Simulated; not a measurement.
Born–Oppenheimer molecular dynamics of BFH6N2O (11 atoms, charge 0, multiplicity 1). It starts at the highest image of a converged band. Of that band: The profile has 3 maxima (images 2, 4, 7) with wells between them (images 3, 6): this band takes more than one step, which may be the mechanism or a detour left from its start path. A vibrational analysis at the climbing image gives one clearly imaginary mode, 680i cm⁻¹: a first-order saddle point.

These are results of RKS PBE/def2-SVP, not measurements.

```yaml
ensemble: NVE (velocity Verlet)
time_step: 0.5 fs
steps_asked: 200
starting_velocities_drawn_for: 100 K
seed: 10762
```

Frames 0.5 fs apart, positions in Å, forces in eV/Å.

Velocities at 25 fs (Å/ps):

```
B 4.54 14.50 2.99
O -0.58 -5.13 2.57
H -2.58 -0.97 -4.45
N -5.39 1.79 2.51
H -0.91 11.67 9.55
H -1.87 5.29 -0.59
N 2.19 2.06 3.21
H -10.93 -4.54 -10.37
H 6.70 -7.37 9.21
F 0.95 -5.62 -9.29
H -3.26 -25.91 19.35
```

```xyz
11
Properties=species:S:1:pos:R:3:forces:R:3 time_fs=25 energy_less_start_eV=-0.297 T=355
B -0.009 0.392 -0.006 -0.03 0.50 -0.27
O 0.073 -0.497 1.454 -0.41 -0.80 0.45
H -0.833 -0.914 1.440 0.58 0.26 -0.12
N 1.200 0.011 -0.775 0.68 0.20 0.92
H 2.051 -0.044 -0.169 -0.61 0.03 -0.47
H 1.470 0.576 -1.592 -0.36 -0.02 0.20
N -1.313 0.034 -0.614 -0.32 0.98 0.97
H -2.074 0.726 -0.476 0.39 -0.34 -0.13
H -1.305 -0.280 -1.574 0.10 -0.23 -0.44
F -0.063 1.649 0.844 0.01 -0.32 -1.07
H -0.029 0.348 1.972 -0.03 -0.27 -0.04
11
Properties=species:S:1:pos:R:3:forces:R:3 time_fs=25.5 energy_less_start_eV=-0.311 T=368
B -0.007 0.400 -0.005 -0.19 0.43 -0.30
O 0.073 -0.500 1.455 -0.38 -0.89 0.42
H -0.834 -0.914 1.438 0.55 0.24 -0.14
N 1.198 0.012 -0.774 0.86 0.24 0.87
H 2.050 -0.038 -0.165 -0.67 0.03 -0.53
H 1.469 0.579 -1.592 -0.38 -0.07 0.27
N -1.312 0.035 -0.612 -0.33 1.02 0.99
H -2.079 0.724 -0.482 0.44 -0.36 -0.11
H -1.301 -0.284 -1.570 0.10 -0.25 -0.47
F -0.063 1.647 0.839 0.03 -0.23 -1.03
H -0.030 0.335 1.981 -0.02 -0.16 0.03
11
Properties=species:S:1:pos:R:3:forces:R:3 time_fs=26 energy_less_start_eV=-0.328 T=382
B -0.005 0.407 -0.004 -0.34 0.35 -0.34
O 0.073 -0.503 1.456 -0.29 -0.96 0.38
H -0.833 -0.914 1.435 0.47 0.19 -0.16
N 1.195 0.013 -0.772 0.96 0.27 0.80
H 2.047 -0.032 -0.162 -0.67 0.03 -0.54
H 1.467 0.581 -1.592 -0.39 -0.10 0.32
N -1.311 0.037 -0.611 -0.31 0.99 0.94
H -2.083 0.720 -0.487 0.44 -0.33 -0.09
H -1.298 -0.289 -1.567 0.11 -0.25 -0.43
F -0.062 1.644 0.835 0.04 -0.13 -0.98
H -0.032 0.321 1.991 -0.02 -0.05 0.11
11
Properties=species:S:1:pos:R:3:forces:R:3 time_fs=26.5 energy_less_start_eV=-0.347 T=399
B -0.003 0.415 -0.002 -0.49 0.25 -0.39
O 0.072 -0.506 1.458 -0.15 -1.00 0.34
H -0.831 -0.913 1.432 0.34 0.11 -0.18
N 1.193 0.014 -0.771 0.98 0.30 0.71
H 2.043 -0.026 -0.160 -0.59 0.01 -0.51
H 1.464 0.584 -1.591 -0.39 -0.12 0.33
N -1.310 0.038 -0.609 -0.24 0.91 0.81
H -2.086 0.716 -0.493 0.40 -0.27 -0.06
H -1.294 -0.294 -1.565 0.11 -0.22 -0.33
F -0.062 1.641 0.830 0.06 -0.02 -0.92
H -0.034 0.307 2.001 -0.02 0.06 0.19
11
Properties=species:S:1:pos:R:3:forces:R:3 time_fs=27 energy_less_start_eV=-0.366 T=415
B -0.001 0.422 -0.001 -0.63 0.13 -0.45
O 0.072 -0.509 1.459 0.02 -1.01 0.31
H -0.829 -0.912 1.428 0.16 0.02 -0.20
N 1.191 0.015 -0.769 0.93 0.30 0.62
H 2.037 -0.020 -0.160 -0.46 0.00 -0.43
H 1.459 0.586 -1.588 -0.38 -0.12 0.31
N -1.309 0.040 -0.606 -0.14 0.78 0.64
H -2.087 0.711 -0.499 0.32 -0.18 -0.03
H -1.289 -0.300 -1.564 0.11 -0.18 -0.18
F -0.061 1.638 0.825 0.07 0.10 -0.84
H -0.036 0.294 2.011 -0.02 0.15 0.26
11
Properties=species:S:1:pos:R:3:forces:R:3 time_fs=27.5 energy_less_start_eV=-0.383 T=429
B 0.001 0.430 0.000 -0.76 0.00 -0.51
O 0.071 -0.512 1.461 0.22 -0.98 0.30
H -0.826 -0.911 1.424 -0.03 -0.08 -0.22
N 1.189 0.016 -0.767 0.80 0.30 0.52
H 2.030 -0.014 -0.160 -0.27 -0.02 -0.32
H 1.454 0.587 -1.585 -0.35 -0.09 0.26
N -1.308 0.042 -0.604 -0.01 0.61 0.43
H -2.088 0.705 -0.505 0.21 -0.07 0.00
H -1.285 -0.306 -1.563 0.11 -0.12 0.00
F -0.061 1.635 0.819 0.09 0.24 -0.76
H -0.038 0.281 2.022 -0.01 0.21 0.31
11
Properties=species:S:1:pos:R:3:forces:R:3 time_fs=28 energy_less_start_eV=-0.395 T=440
B 0.003 0.437 0.001 -0.87 -0.15 -0.58
O 0.071 -0.515 1.462 0.41 -0.91 0.32
H -0.823 -0.910 1.420 -0.23 -0.18 -0.24
N 1.187 0.017 -0.765 0.62 0.28 0.41
H 2.023 -0.008 -0.162 -0.04 -0.03 -0.17
H 1.448 0.589 -1.582 -0.32 -0.05 0.18
N -1.307 0.043 -0.602 0.14 0.42 0.21
H -2.089 0.700 -0.511 0.08 0.06 0.03
H -1.280 -0.312 -1.562 0.11 -0.06 0.18
F -0.060 1.632 0.814 0.10 0.40 -0.66
H -0.040 0.268 2.034 0.00 0.23 0.33
11
Properties=species:S:1:pos:R:3:forces:R:3 time_fs=28.5 energy_less_start_eV=-0.402 T=445
B 0.004 0.445 0.002 -0.98 -0.31 -0.65
O 0.071 -0.519 1.464 0.57 -0.82 0.37
H -0.820 -0.909 1.415 -0.40 -0.26 -0.27
N 1.185 0.018 -0.763 0.41 0.24 0.30
H 2.015 -0.002 -0.163 0.21 -0.05 0.00
H 1.442 0.590 -1.578 -0.28 0.00 0.08
N -1.306 0.045 -0.599 0.30 0.23 0.01
H -2.090 0.694 -0.517 -0.05 0.19 0.06
H -1.275 -0.319 -1.561 0.10 0.00 0.35
F -0.060 1.629 0.809 0.11 0.56 -0.56
H -0.041 0.256 2.046 0.01 0.22 0.31
11
Properties=species:S:1:pos:R:3:forces:R:3 time_fs=29 energy_less_start_eV=-0.403 T=447
B 0.006 0.452 0.003 -1.07 -0.49 -0.73
O 0.070 -0.522 1.466 0.67 -0.71 0.44
H -0.819 -0.909 1.409 -0.52 -0.32 -0.28
N 1.183 0.020 -0.761 0.18 0.20 0.21
H 2.008 0.004 -0.165 0.46 -0.06 0.16
H 1.434 0.591 -1.574 -0.23 0.06 -0.03
N -1.305 0.047 -0.597 0.43 0.07 -0.16
H -2.090 0.689 -0.523 -0.18 0.30 0.08
H -1.270 -0.325 -1.559 0.09 0.05 0.48
F -0.059 1.627 0.803 0.12 0.74 -0.44
H -0.043 0.244 2.060 0.02 0.16 0.27
11
Properties=species:S:1:pos:R:3:forces:R:3 time_fs=29.5 energy_less_start_eV=-0.402 T=446
B 0.007 0.460 0.004 -1.14 -0.68 -0.81
O 0.070 -0.526 1.467 0.71 -0.60 0.53
H -0.818 -0.910 1.403 -0.57 -0.33 -0.30
N 1.182 0.021 -0.759 -0.02 0.15 0.14
H 2.002 0.010 -0.167 0.68 -0.06 0.30
H 1.426 0.593 -1.570 -0.18 0.12 -0.14
N -1.304 0.049 -0.595 0.54 -0.07 -0.29
H -2.091 0.685 -0.529 -0.28 0.39 0.10
H -1.264 -0.332 -1.556 0.08 0.08 0.58
F -0.059 1.624 0.798 0.13 0.94 -0.31
H -0.045 0.232 2.074 0.04 0.07 0.20
11
Properties=species:S:1:pos:R:3:forces:R:3 time_fs=30 energy_less_start_eV=-0.400 T=444
B 0.007 0.467 0.004 -1.20 -0.88 -0.88
O 0.070 -0.530 1.469 0.67 -0.51 0.63
H -0.820 -0.912 1.395 -0.54 -0.31 -0.30
N 1.180 0.022 -0.757 -0.16 0.10 0.09
H 1.997 0.015 -0.167 0.84 -0.06 0.40
H 1.418 0.594 -1.566 -0.12 0.17 -0.24
N -1.303 0.051 -0.592 0.59 -0.15 -0.36
H -2.093 0.682 -0.534 -0.33 0.44 0.11
H -1.259 -0.338 -1.552 0.07 0.10 0.62
F -0.058 1.622 0.792 0.14 1.14 -0.17
H -0.047 0.221 2.088 0.05 -0.04 0.10
11
Properties=species:S:1:pos:R:3:forces:R:3 time_fs=30.5 energy_less_start_eV=-0.400 T=444
B 0.008 0.474 0.004 -1.24 -1.09 -0.96
O 0.070 -0.534 1.471 0.56 -0.45 0.73
H -0.822 -0.914 1.388 -0.44 -0.25 -0.29
N 1.179 0.024 -0.755 -0.22 0.06 0.08
H 1.995 0.021 -0.167 0.91 -0.06 0.44
H 1.409 0.597 -1.563 -0.08 0.21 -0.32
N -1.302 0.053 -0.590 0.59 -0.17 -0.38
H -2.095 0.679 -0.539 -0.33 0.45 0.11
H -1.253 -0.344 -1.546 0.06 0.10 0.61
F -0.058 1.619 0.787 0.14 1.36 -0.02
H -0.048 0.210 2.103 0.05 -0.15 0.00
```

Of the whole run (100 fs, mean temperature of the second half 698 K): The conserved energy stayed within 0.077 meV per atom of its start (net change 0.042 meV per atom), so the integration is sound. The kinetic energy rose, since the run started high on the potential surface and went downhill. It ends in pieces (BFH4N2 + H2O), so much of that is their flight and rotation, not heat. A run of 0.1 ps of so small a system gives no equilibrium averages. The orbitals stay closed-shell, which can raise the energy where a bond breaks towards radicals; this wasn't checked here.

The run took 2.7 min on 2 threads of Intel(R) Xeon(R) 6975P-C (Granite Rapids), on a shared host, peak memory 0.15 GiB.
